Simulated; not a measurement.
At LXVI, configuration [Ar] 3d2 (the NIST ground configuration). All-electron calculation, scalar-relativistic Kohn-Sham, BLYP, spin-polarised, spherical densities, finite nucleus; open shells are filled with parallel spins first (spin-orbit coupling, left out, can overturn this in heavy ions); Fermi nuclear charge, rms radius 5.5391 fm. Program: a radial shooting solver on a logarithmic mesh with Libxc functionals.

Normalised radial functions P(r) = r R(r), r in bohr:

```
   r/bohr * 3p down (the largest magnitude, 2.77, reaches the edge; | marks zero)
 0.001731                             *
 0.002148                             |*
 0.002666                             |*
 0.003309                             |*
 0.004107                             | *
 0.005097                             | *
 0.006275                             |  *
 0.007788                             |   *
 0.009666                             |     *
    0.012                             |      *
  0.01489                             |         *
  0.01848                             |           *
  0.02293                             |             *
  0.02824                             |               *
  0.03505                             |                *
  0.04349                             |              *
  0.05398                             |         *
    0.067                             | *
  0.08315                     *       |
   0.1032          *                  |
   0.1271   *                         |
   0.1577  *                          |
   0.1957       *                     |
   0.2429               *             |
   0.3015                      *      |
   0.3741                           * |
   0.4643                             *
```

3p down: eigenvalue -7842.5 eV, 1 radial node at r = 0.0702 bohr, <r> = 0.158 bohr, 90 % of the charge inside 0.234 bohr.

The calculation behind this needed 0.13 s of wall time on one thread (processor not recorded).
